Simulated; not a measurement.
The hassium ion Hs11+, 97 electrons, occupied as [Rn] 5f11.

Calculated with a radial shooting solver on a logarithmic mesh with Libxc functionals: scalar-relativistic Kohn-Sham, LDA (Slater exchange, Perdew-Wang correlation), spin-polarised, spherical densities, finite nucleus; open shells are filled with parallel spins first (spin-orbit coupling, left out, can overturn this in heavy ions); Fermi nuclear charge, rms radius 5.97 fm (estimated from 0.836 A^(1/3) + 0.57 fm).

Energy parts (hartree):
| part | energy |
|---|---|
| total | -42470.7969 |
| kinetic | 54532.9709 |
| electron-nucleus | -111029.7318 |
| Hartree | 14634.8425 |
| exchange-correlation | -608.8786 |

Orbitals (lengths in bohr, moments of r in powers of bohr; <r^-3> diverges for s and p1/2; r(max) is where P^2 peaks):
orbital  occ.  eigenvalue (hartree)    r(max)       <r^4>  <r^-3>      <r>
1s down     1             -6401.430  0.005810   7.859e-08       -  0.01052
1s up       1             -6401.430  0.005810   7.859e-08       -  0.01052
2s up       1             -1285.702   0.03685   9.814e-06       -  0.04411
2s down     1             -1285.700   0.03685   9.814e-06       -  0.04411
2p up       3             -992.8229   0.03348  0.00001108   97360  0.04360
2p down     3             -992.8208   0.03348  0.00001108   97360  0.04360
3s up       1             -346.0827    0.1060   0.0003474       -   0.1147
3s down     1             -346.0557    0.1060   0.0003473       -   0.1147
3p up       3             -267.4844    0.1133   0.0004876   25210   0.1232
3p down     3             -267.4551    0.1133   0.0004876   25210   0.1232
3d up       5             -215.8538   0.09359   0.0003891    2337   0.1133
3d down     5             -215.8293   0.09359   0.0003890    2337   0.1133
4s up       1             -101.6240    0.2348    0.006541       -   0.2450
4s down     1             -101.6039    0.2349    0.006540       -   0.2450
4p up       3             -76.12891    0.2598     0.01020    7200   0.2721
4p down     3             -76.11027    0.2598     0.01019    7200   0.2720
4d up       5             -56.47219    0.2624     0.01240   626.1   0.2808
4d down     5             -56.45154    0.2624     0.01238   626.2   0.2807
4f up       7             -37.66380    0.2216     0.01157   146.7   0.2677
4f down     7             -37.63562    0.2217     0.01155   146.7   0.2676
5s up       1             -30.43196    0.4699     0.09655       -   0.4859
5s down     1             -30.35827    0.4697     0.09632       -   0.4856
5p up       3             -21.96936    0.5334      0.1697    2026   0.5568
5p down     3             -21.88230    0.5330      0.1695    2030   0.5565
5d up       5             -14.87200    0.5873      0.2895   155.2   0.6280
5d down     5             -14.78064    0.5869      0.2900   155.4   0.6279
6s up       1             -10.21940    0.9290       1.508       -   0.9729
6s down     1             -10.15574    0.9303       1.525       -   0.9755
5f up       7              -8.26137    0.6556      0.6663   26.46   0.7484
5f down     4              -8.17442    0.6556      0.6763   26.38   0.7502
6p up       3              -7.75069     1.096       2.985   478.5    1.153
6p down     3              -7.70644     1.098       3.026   472.9    1.158

The highest occupied level is 6p down at -209.70 eV. The electron density at the nucleus is 2.807e+07 e/bohr^3 (large components only).

Time and hardware: the calculation behind this took 0.34 s of wall time on one thread (processor not recorded).
